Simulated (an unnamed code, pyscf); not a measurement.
H₂B–PH₂ (SMILES BP) → H₂B–PH₂ (SMILES BP), a concerted two-bond exchange on the singlet surface: H–P, B–H broken, H–P, B–H formed. Optimised with ωB97X-D3(BJ)/def2-SVP in PySCF. Wave-function energies: unnamed code, frozen core, RHF or UHF references. In kcal/mol, from the reactant's lowest minimum found.

```csv
level,barrier,reaction energy
M06-2X/def2-TZVP,44.19,0.00
r²SCAN/def2-TZVP,42.48,0.00
CCSD(T)/cc-pV(D+d)Z,44.93,0.00
CCSDT(Q)/cc-pV(D+d)Z,___,0.00
CCSD(T)/cc-pV(T+d)Z,44.50,0.00
CCSD(T)/cc-pV(Q+d)Z,___,0.00
```

Q: What belongs in the gaps?

A: 
- CCSDT(Q)/cc-pV(D+d)Z, barrier: 44.57
- CCSD(T)/cc-pV(Q+d)Z, barrier: 44.76

In cc-pV(D+d)Z, going from CCSD(T) to CCSDT(Q) shifts the barrier by -0.36 and the reaction energy by 0.00 kcal/mol. With HF in the quadruple-zeta basis and the correlation energy extrapolated as X⁻³ from X = 3, 4, CCSD(T) gives 44.93 and 0.00; adding the double-zeta shift gives ΔE‡ = 44.58 and ΔE = 0.00 kcal/mol, without core correlation, relativity or geometry relaxation at these levels. One saddle was located; it need not be the lowest between these sides.
